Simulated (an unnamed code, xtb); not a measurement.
**Ranking isomers of C2H3FZn**

5 gas-phase structures of C2H3FZn, found in a search over its isomers (lower ones may exist). Each was relaxed with GFN2-xTB:

A. `C=[C](F)[ZnH]`, a singlet
B. `F/C=[CH]/[ZnH]`, a singlet
C. a singlet given by its coordinates
D. `C=[CH][Zn][F]`, a singlet
E. a singlet given by its coordinates

E (Å):

```xyz
7

C    -0.7094    0.3720   -1.9542
C    -0.4573   -0.3243   -0.8693
F    -1.4360    1.5478   -1.7967
Zn   -1.3432    0.8321    0.4716
H    -0.4615    0.2200   -2.9967
H     0.1078   -1.2333   -1.0057
H    -2.0770    1.8409    1.3059
```

Close contacts (Å): C1–C2 1.31, C1–F3 1.39, C1–Zn4 2.55, C2–Zn4 1.98, C1–H5 1.08, C2–H6 1.08, Zn4–H7 1.50.

C (Å):

```xyz
7

C     0.0115   -0.4028    1.0454
C     0.3849   -1.2323    0.0612
F    -0.2909   -1.2633   -1.1115
Zn    0.8981    1.8641    0.8729
H     0.4746   -0.5127    2.0116
H     1.2834   -1.8281    0.0251
H    -0.9765    0.0291    1.0166
```

Close contacts (Å): C1–C2 1.34, C1–Zn4 2.44, C2–F3 1.35, C1–H5 1.08, C1–H7 1.08, C2–H6 1.08.

**Question.** Which do you expect lowest at r2SCAN-D4/def2-SVP, and how would the others follow?

**Answer.** Calculated order at r2SCAN-D4/def2-SVP: D (0.0), B (77.8), E (84.9), C (100.7), A (118.7) kJ/mol.

Energies above the lowest of each column, in kJ/mol; the last columns are at B3LYP-D3(BJ)/def2-SVP geometries and were run for some of them only (a dash: not run or not comparable):

```
structure  GFN2-xTB  HF/STO-3G  r2SCAN-D4/def2-SVP  B3LYP-D3(BJ)/def2-SVP  CCSD(T)/def2-TZVP
        D       0.0        0.0                 0.0                    0.0                0.0
        B      92.2      359.3                77.8                  113.0              143.6
        E      64.7      306.1                84.9                  107.1              137.3
        C      62.6      325.5               100.7                      –                  –
        A      88.7      271.4               118.7                      –                  –
```

Every level run on D puts it lowest or level with the lowest. CCSD(T)/def2-TZVP orders those it was run on as D (0.0), E (137.3), B (143.6) kJ/mol. Frequencies (B3LYP-D3(BJ)/def2-SVP) were run for B, D, E alone.

Over these structures GFN2-xTB departs from r2SCAN-D4/def2-SVP by 17.6 kJ/mol on average once a common shift is removed. The r2SCAN-D4/def2-SVP energy: about 3.6 s on a shared host (unnamed code).

Hardware for the timed runs behind this: 2 threads of AMD EPYC (Zen 3). The machines were shared, and the unnamed code was a development build.
